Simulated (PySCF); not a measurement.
Geometry:
```
atom   x (Å)   y (Å)   z (Å)
 Ta1   0.031  -0.037  -0.196
  C2  -1.075   0.921   1.836
  C3   0.295   1.275   1.889
  C4   1.052   0.082   2.021
  C5   0.143  -1.010   2.049
  C6  -1.170  -0.487   1.935
  H7  -1.906   1.611   1.704
  H8   0.700   2.283   1.818
  H9   2.137   0.014   2.081
 H10   0.408  -2.063   2.129
 H11  -2.089  -1.069   1.897
 C12   2.095  -0.025  -0.957
 H13   2.083  -0.122  -2.057
 H14   2.684  -0.869  -0.559
 H15   2.631   0.907  -0.711
 C16   0.019   1.921  -1.204
 H17  -0.899   2.496  -0.999
 H18   0.073   1.757  -2.294
 H19   0.881   2.549  -0.920
 C20  -1.942  -0.145  -1.169
 H21  -2.518  -1.029  -0.848
 H22  -1.801  -0.217  -2.261
 H23  -2.558   0.748  -0.972
 C24   0.129  -2.106  -0.935
 H25   0.188  -2.095  -2.038
 H26  -0.760  -2.695  -0.655
 H27   1.019  -2.639  -0.563
```

Geometry: PBE0-D3(BJ)/def2-SVP; GIAO shifts from PySCF 2.14.0 with density-fitted response routines, gas phase, scalar relativity only through the core potential, averaged over equivalent atoms.

At KT2/pcSseg-1 (def2-TZVP on Ta) (278 basis functions):
```json
{"atoms": "C2/C3/C4/C5/C6", "δ (ppm)": "105.2"}
{"atoms": "C12/C16/C20/C24", "δ (ppm)": "53.3"}
{"atoms": "H7/H8/H9/H10/H11", "δ (ppm)": "6.11"}
{"atoms": "H13/H14/H15/H17/H18/H19/H21/H22/H23/H25/H26/H27", "δ (ppm)": "1.39"}
```

δ = σ(ref) − σ, references computed at the same level: 13C (183.22 ppm), 1H (31.18 ppm) vs TMS.

Problem. Predict the values at PBE0/pcSseg-1 (def2-TZVP on Ta) on the same geometry.

Solution. 
| atoms | δ at PBE0/pcSseg-1 (def2-TZVP on Ta) | change |
| --- | --- | --- |
| C2/C3/C4/C5/C6 | 114.2 | +9.0 |
| C12/C16/C20/C24 | 49.8 | -3.5 |
| H7/H8/H9/H10/H11 | 6.26 | +0.15 |
| H13/H14/H15/H17/H18/H19/H21/H22/H23/H25/H26/H27 | 1.04 | -0.35 |

Shifts are taken against calculated references (same method and geometry level): TMS for 13C (σref 184.41) and 1H (σref 31.27).

The largest change is at C2/C3/C4/C5/C6 (carbon bonded to 2 C, Ta, H). Cost: 278 basis functions.

Ta is described by an effective core potential, so it has no shielding of its own here; spin–orbit effects on the atoms bonded to it, which can be large, are absent, and the values of these neighbours are rough.

Wall time of the runs with 27 atoms in the input: KT2/pcSseg-1 Ta:def2-TZVP NMR shielding, 50 s; PBE0/pcSseg-1 Ta:def2-TZVP NMR shielding, 53 s. They ran on 2 threads of Intel Xeon 6975P-C. This isn't a like-for-like benchmark. The hosts were shared, so the times are rough.
